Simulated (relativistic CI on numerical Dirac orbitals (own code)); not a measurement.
## Ts⁶⁶⁺: computed level list

These numbers are calculated, not measured: Dirac-Coulomb-Breit CI, separate exchange-only KLI orbitals for each configuration, a model potential for QED, unscaled Slater integrals (own radial code, finite nucleus).

CI space (outside the closed core [Ar] 3d10 4p6 4d10): 4s2 4f5, 4s2 4f4 5s, 4s2 4f3 5s2, 4s2 4f4 5p, 4s2 4f3 5s 5p, 4s 4f6, 4s2 4f3 5p2, 4s2 4f4 6s. Levels of other configurations are missing.

The lowest level is 4s2 4f5 4G°_5/2, with 33 % of that term; Hund's rules for 4s2 4f5 give 6H° with J = 5/2, of which the calculation keeps J, while another term leads.

```csv
No.,Configuration,Term,J,E (eV),%,Next component (%),Lifetime (s)
1,4s2 4f5,4G°,5/2,0.000,33,24 2F°,
2,4s2 4f5,4G°,7/2,48.656,41,33 6H°,4.78e-07
3,4s2 4f5,6H°,5/2,50.670,29,15 4G°,5.58e-07
4,4s2 4f5,4F°,3/2,51.837,39,26 6F°,9.20e-07
5,4s2 4f5,2L°,15/2,54.653,31,24 2K°,
6,4s2 4f5,4D°,1/2,54.939,37,35 2P°,1.07e-03
7,4s2 4f5,2H°,9/2,57.253,27,17 4I°,1.94e-04
8,4s2 4f5,2I°,11/2,58.912,23,18 4I°,3.66e-02
9,4s2 4f5,2K°,13/2,59.849,25,20 4L°,1.86e-03
10,4s2 4f5,2G°,7/2,63.623,24,14 4G°,1.87e-05
11,4s2 4f5,2H°,9/2,67.283,21,18 2G°,1.40e-04
12,4s2 4f5,2D°,5/2,69.704,21,20 2F°,6.64e-06
13,4s2 4f5,2H°,11/2,71.824,25,22 2I°,1.91e-04
14,4s2 4f5,4P°,3/2,72.823,25,22 2P°,3.35e-05
15,4s2 4f5,2F°,7/2,88.983,26,25 4D°,1.56e-05
16,4s2 4f5,6H°,9/2,101.555,44,23 4G°,2.71e-07
17,4s2 4f5,6F°,5/2,103.867,35,25 2F°,2.62e-07
18,4s2 4f5,4M°,15/2,104.368,36,32 4I°,5.42e-07
19,4s2 4f5,6F°,7/2,104.751,23,22 6H°,3.23e-07
20,4s2 4f5,4F°,3/2,105.782,43,30 6F°,3.91e-07
21,4s2 4f5,6H°,11/2,105.904,37,20 4K°,5.22e-07
22,4s2 4f5,6F°,1/2,106.001,48,44 2P°,3.71e-07
23,4s2 4f5,4M°,17/2,106.507,50,22 2L°,7.94e-07
24,4s2 4f5,4L°,13/2,106.892,29,24 6H°,5.88e-07
25,4s2 4f5,4F°,5/2,108.950,21,19 4P°,4.07e-07
26,4s2 4f5,4G°,7/2,110.678,37,18 4H°,7.49e-07
27,4s2 4f5,2N°,21/2,110.944,46,37 2O°,
28,4s2 4f5,4I°,9/2,111.053,25,21 6F°,6.83e-07
29,4s2 4f5,2N°,19/2,111.488,39,25 2M°,1.21e-03
30,4s2 4f5,4L°,15/2,111.668,45,22 4K°,1.21e-06
```

Energies count from the lowest computed level; ° marks odd parity; lifetimes are radiative, by E1, M1, E2, M2, E3 decay to levels of this space only; some are left blank where a channel outside the calculation adds to the decay or the decay crosses a small, uncertain gap.

The mean weight of the leading LS term, summed over parents, in these 30 levels is 33 %, and that of the leading jj configuration (from the same eigenvectors) 97 %, so jj coupling describes them better and the LS labels are nominal.

At this charge energies of transitions that change n are usually good to better than 1 %, and those within a shell (Δn = 0) to a few per cent.

LS names give the leading component of a level, which can be under half, so a name can repeat, a term be missing and a line seem to break the LS rules.

Run time: the calculation behind this needed 2.2 s of wall time on one thread (processor not recorded).
